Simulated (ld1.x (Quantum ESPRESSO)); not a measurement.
Building the ultrasoft potential for americium (Am) (PBE, scalar-relativistic).

The input file (ld1.x (Quantum ESPRESSO) 7.5):

```
&input
   title='Am', zed=95., rel=1, dft='PBE', iswitch=3,
   config='[Rn] 5f6 6d1 7s2 7p0',
   nld=4, rlderiv=4.90, eminld=-2.0, emaxld=5.0, deld=0.02
 /
 &inputp
   pseudotype=3, tm=.true., lloc=-2, rcloc=2.45,
   nlcc=.true., new_core_ps=.true., rcore=0.85,
   which_augfun='PSQ', rmatch_augfun_nc=.true.,
   file_pseudopw='Am.UPF', file_wfcaegen='ae.wfc', file_wfcncgen='nc.wfc', file_beta='beta', file_chi='chi', file_wfcusgen='us.wfc'
 /
8
7S  1  0   2.00   0.00  2.80  3.75  0.0
7S  1  0   0.00   2.50  2.80  3.75  0.0
7P  2  1   0.00   0.00  4.00  4.50  0.0
7P  2  1   0.00   0.40  4.00  4.50  0.0
6D  3  2   1.00   0.00  2.70  3.55  0.0
6D  3  2   0.00   0.45  2.70  3.55  0.0
5F  4  3   6.00   0.00  1.20  1.50  0.0
5F  4  3   0.00   1.20  1.20  1.50  0.0
 &test
   configts(1)='5f6 6d1 7s2 7p0'
 /
```

Command:

```bash
ld1.x < Am.in > Am.out
```

Resulting log (shortened: banner, matrices, multipoles, cross overlaps and the repeated all-electron block are left out):

```
[... start of the log left out ...]
     s(4F/4F) =  1.000000  <r> =   0.3338  <r2> =    0.1300  r(max) =   0.2715
     s(6P/6P) =  1.000000  <r> =   1.7124  <r2> =    3.3056  r(max) =   1.5047
     s(5F/5F) =  1.000000  <r> =   1.2815  <r2> =    2.0415  r(max) =   0.9475
     s(6D/6D) =  1.000000  <r> =   3.2130  <r2> =   12.6085  r(max) =   2.2731
     s(7S/7S) =  1.000000  <r> =   3.8815  <r2> =   17.0849  r(max) =   3.3073
     s(7P/7P) =  1.000000  <r> =   6.0168  <r2> =   41.8378  r(max) =   4.8120

     ------------------------ End of All-electron run ------------------------

     --------------------- Generating US pseudopotential ---------------------

      Generating local potential from pseudized AE potential:
      Matching radius rcloc =   2.4500
      Enforcing V''(0)=0 (lloc=-2)

      Local pseudo, rcloc= 2.450 Estimated cut-off energy=     5.45 Ry

      Computing core charge for nlcc:

       r > 0.86 : true rho core
      Core charge pseudized with two Bessel functions
      Integrated core pseudo-charge :  39.20
      Wfc-us  7S rcutus= 3.748  Estimated cut-off energy=     8.94 Ry
      Wfc-us  7S rcutus= 3.748  Estimated cut-off energy=     8.61 Ry
      Wfc-us  7P rcutus= 4.464  Estimated cut-off energy=     3.69 Ry
      Wfc-us  7P rcutus= 4.464  Estimated cut-off energy=     4.59 Ry
      Wfc-us  6D rcutus= 3.565  Estimated cut-off energy=     9.06 Ry
      Wfc-us  6D rcutus= 3.565  Estimated cut-off energy=    14.71 Ry
           2        1294        1293   99.099372407981818

 %%%%%%%%%%%%%%%%%%%%%%%%%%%%%%%%%%%%%%%%%%%%%%%%%%%%%%%%%%%%%%%%%%%%%%%%%%%%%%
     Error in routine compute_chi (1):
     n is too large
 %%%%%%%%%%%%%%%%%%%%%%%%%%%%%%%%%%%%%%%%%%%%%%%%%%%%%%%%%%%%%%%%%%%%%%%%%%%%%%

     stopping ...
```

The run stopped because near the origin the numerical χ = (ε − T − V_loc)φ did not join its small-r series within 0.05 bohr.

The run took about 0.16 s on one core of a shared server CPU.
